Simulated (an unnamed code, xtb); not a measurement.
**Two isomers of C7H6ClF**

Structure X is `Cc1ccc(F)cc1Cl`, a singlet and structure Y is `Cc1cc(Cl)ccc1F`, a singlet. Both are isolated molecules in the gas phase, relaxed with r2SCAN-D4/def2-SVP.

X (Å):

```xyz
15

C    -1.0682   -0.3115    1.4230
C    -0.5483    0.0752    0.0704
C    -0.4750    1.4164   -0.3382
C     0.0069    1.7913   -1.5941
C     0.4279    0.7926   -2.4670
C     0.3797   -0.5546   -2.1195
C    -0.1084   -0.8902   -0.8548
Cl   -0.1694   -2.5782   -0.4174
F     0.8936    1.1288   -3.6765
H    -1.3647    0.5768    1.9978
H    -0.3075   -0.8631    1.9992
H    -1.9400   -0.9805    1.3382
H    -0.8091    2.1925    0.3573
H     0.0601    2.8375   -1.9030
H     0.7154   -1.3199   -2.8210
```

Y (Å):

```xyz
15

C    -2.2068    0.9008   -1.5354
C    -0.9267    0.4561   -0.8932
C    -0.5924    0.7677    0.4310
C     0.6157    0.3271    0.9816
C     1.5190   -0.4314    0.2335
C     1.1995   -0.7501   -1.0888
C    -0.0045   -0.3056   -1.6230
Cl    0.9977    0.7342    2.6331
F    -0.3081   -0.6143   -2.8952
H    -2.8173    1.4885   -0.8364
H    -2.7997    0.0362   -1.8750
H    -2.0083    1.5158   -2.4280
H    -1.2792    1.3598    1.0411
H     2.4571   -0.7661    0.6807
H     1.8755   -1.3410   -1.7116
```

Quicker runs give these differences E(Y) − E(X): GFN2-xTB +0.36 kcal/mol; HF/STO-3G −0.48 kcal/mol (at GFN2-xTB geometries); r2SCAN-D4/def2-SVP//GFN2-xTB +0.04 kcal/mol.

Task: Estimate which is lower in electronic energy at CCSD(T)/def2-SVP + ΔMP2/def2-TZVPP, and by roughly how much.

Result: Too close to call at this level: CCSD(T)/def2-SVP + ΔMP2/def2-TZVPP gives E(Y) − E(X) = −0.02 kcal/mol.

How the difference moves with the method:

| level | geometry | E(Y) − E(X) (kcal/mol) | departure from the last row (kcal/mol) | job, with rough time for the two |
| --- | --- | --- | --- | --- |
| GFN2-xTB | GFN2-xTB | +0.36 | +0.38 | optimisation |
| HF/STO-3G | GFN2-xTB | −0.48 | −0.46 | single point, 0.62 s |
| r2SCAN-D4/def2-SVP//GFN2-xTB | GFN2-xTB | +0.04 | +0.06 | single point, 4.9 s |
| r2SCAN-D4/def2-SVP | r2SCAN-D4/def2-SVP | 0.00 | +0.02 | optimisation, 58 s |
| HF/def2-SVP | r2SCAN-D4/def2-SVP | −0.75 | −0.73 | part of the CCSD(T) run |
| MP2/def2-SVP | r2SCAN-D4/def2-SVP | +0.06 | +0.07 | part of the CCSD(T) run |
| CCSD(T)/def2-SVP | r2SCAN-D4/def2-SVP | −0.17 | −0.15 | single point |
| CCSD(T)/def2-SVP + ΔMP2/def2-TZVPP | r2SCAN-D4/def2-SVP | −0.02 |  | single point, 1.9 min |

As drawn, both hold the same kinds of bond in the same numbers.

The largest departure from CCSD(T)/def2-SVP + ΔMP2/def2-TZVPP is that of HF/def2-SVP, 0.73 kcal/mol. The last row adds to CCSD(T) the change of the MP2 difference between the two basis sets, here +0.15 kcal/mol.

With thermal terms from frequencies at re-optimised GFN2-xTB minima (ideal gas, soft modes damped towards free rotors, one conformer each, 298.15 K, 1 atm): the zero-point term adds −0.14 kcal/mol; ΔH is −0.03 and ΔG −0.41 kcal/mol.

The correlated steps freeze 13 core orbitals. Run with the unnamed code, xtb 6.7.1; the last row on 2 threads of Intel(R) Xeon(R) 6975P-C (Granite Rapids) on a shared host.

Wall-clock times with 15 atoms in the input: unnamed code (10 runs), 0.3 to 44 s each. They ran on 2 threads of Intel Xeon 6975P-C (Granite Rapids). The machines were shared with other jobs. The unnamed code was a development build.
